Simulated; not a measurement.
The numbers below are computed, except where a source is named.
Task: The mean radii <r> (bohr) of the occupied orbitals of an atom or ion are listed with their occupations. Code: a radial shooting solver on a logarithmic mesh with Libxc functionals. Model: scalar-relativistic Kohn-Sham, LDA (Slater exchange, Perdew-Wang correlation), spin-polarised, spherical densities, finite nucleus; Fermi nuclear charge, rms radius of each element as measured or else 0.836 A^(1/3) + 0.57 fm.

| orbital | occ. | <r> |
|---|---|---|
| 1s up | 1 | 0.01530 |
| 1s down | 1 | 0.01530 |
| 2s up | 1 | 0.06435 |
| 2s down | 1 | 0.06435 |
| 2p up | 3 | 0.05884 |
| 2p down | 3 | 0.05884 |
| 3s up | 1 | 0.1661 |
| 3s down | 1 | 0.1661 |
| 3p up | 3 | 0.1686 |
| 3p down | 3 | 0.1686 |
| 3d up | 5 | 0.1529 |
| 3d down | 5 | 0.1529 |
| 4s up | 1 | 0.3636 |
| 4s down | 1 | 0.3636 |
| 4p up | 3 | 0.3887 |
| 4p down | 3 | 0.3887 |
| 4d up | 5 | 0.4066 |
| 4d down | 5 | 0.4066 |
| 4f up | 7 | 0.4178 |
| 4f down | 7 | 0.4177 |
| 5s up | 1 | 0.7881 |
| 5s down | 1 | 0.7879 |
| 5p up | 3 | 0.8947 |
| 5p down | 3 | 0.8937 |
| 5d up | 5 | 1.122 |
| 5d down | 5 | 1.114 |
| 6s up | 1 | 1.887 |
| 6s down | 1 | 1.873 |
| 6p up | 3 | 2.340 |

Name the element and its charge. Open shells, if any, are filled with parallel spins first.

Result: Z = 85, astatine, charge +2: At2+ in [Hg] 6p3. The 1s radius gives Z: for a bare nucleus <r> = (2 gamma + 1)/(2Z) with gamma = sqrt(1 - (Z/c)^2), 0.01511 bohr for Z = 85, and screening makes it slightly larger (0.01530 here). The occupations add up to 83, and the charge is Z minus that.

The calculation behind this took 0.22 s on one thread (processor not recorded).
